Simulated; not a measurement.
Calculated with an electronic-structure code (gas phase, PBE0-D4/def2-TZVP geometries, no zero-point term in ΔE). CCSD(T)/CBS is the MP2 limit (def2-TZVPP, def2-QZVPP) plus CCSD(T) − MP2 in def2-TZVPP, frozen cores. This one scheme is used for every species. Functionals use def2-TZVPP. Each species was taken in one conformer, which may not be the lowest.

Consider the formal exchange of groups at the Si–N bond: `N[SiH2]N` + `CCC(Cl)Cl` → `N[SiH2]C(Cl)Cl` + `CCN`.

`N[SiH2]N`:

```xyz
9

N     0.862   -1.169   -0.138
Si   -0.297    0.047   -0.462
N    -0.379    1.093    0.889
H     1.819   -0.942    0.076
H     0.772   -2.084   -0.548
H    -1.528   -0.727   -0.799
H    -0.013    0.970   -1.600
H    -0.628    2.061    0.772
H    -0.608    0.751    1.808
```

`CCC(Cl)Cl`:

```xyz
11

C    -0.523    1.015    0.647
C     0.432   -0.148    0.463
C     0.293   -0.900   -0.841
Cl    0.629    0.143   -2.242
Cl   -1.313   -1.648   -1.001
H    -1.561    0.681    0.619
H    -0.384    1.766   -0.133
H    -0.347    1.493    1.612
H     0.298   -0.882    1.264
H     1.470    0.198    0.516
H     1.006   -1.718   -0.905
```

`N[SiH2]C(Cl)Cl`:

```xyz
10

N     0.954   -0.284   -1.446
Si    0.100   -0.738   -0.042
C    -0.754    0.707    0.856
Cl   -1.569    0.068    2.299
Cl    0.461    1.937    1.278
H     1.782    0.287   -1.398
H     0.497   -0.208   -2.339
H    -0.976   -1.677   -0.442
H     1.019   -1.310    0.967
H    -1.515    1.217    0.267
```

`CCN`:

Cartesian coordinates in Å:
```
C -0.241 0.737 -0.742
C 0.384 0.136 0.508
N 0.074 -1.262 0.761
H 0.037 1.788 -0.863
H -1.333 0.683 -0.697
H 0.083 0.199 -1.638
H 0.074 0.711 1.387
H 1.474 0.233 0.457
H 0.374 -1.835 -0.020
H -0.927 -1.390 0.845
```

```
         species  PBE0 energy (Eh)
      `N[SiH2]N`        -402.47024
     `CCC(Cl)Cl`       -1037.96044
`N[SiH2]C(Cl)Cl`       -1305.32838
           `CCN`        -135.06210
```

Work out ΔE.

ΔE = (-1305.32838) + (-135.06210) − (-402.47024) − (-1037.96044) = 0.04020 Eh = +25.2 kcal/mol. CCSD(T)/CBS gives +27.1 kcal/mol.

Largest T1 diagnostic among the species: 0.010.

From PBE to PBE0 (25 % exact exchange), in def2-TZVPP and without D4, ΔE moves by +1.3 kcal/mol.

Wall times of runs on species here (9 to 11 atoms): PBE0-D4/def2-TZVPP single point (4 runs), 1.2 to 3.9 s each on 2 to 4 threads; CCSD(T)/def2-QZVPP single point, 12 s on one NVIDIA H100 GPU, with 2 threads; PBE0-D4/def2-TZVP relaxation (4 runs), 7.5 to 61 s each on 2 to 4 threads; MP2/def2-QZVPP single point (3 runs), 8.5 to 24 s each on 2 to 4 threads; PBE0-D4/def2-TZVP vibrational analysis (3 runs), 47 s to 2.7 min each on 2 to 4 threads; CCSD(T)/def2-TZVPP single point (4 runs), 3.8 s to 2.9 min each on 2 to 4 threads, plus one NVIDIA H100 GPU for one of the runs. They ran on AMD EPYC 7R13 or Arm Neoverse V1 (where recorded). Some hosts and some GPUs were shared, and the program was a development build.
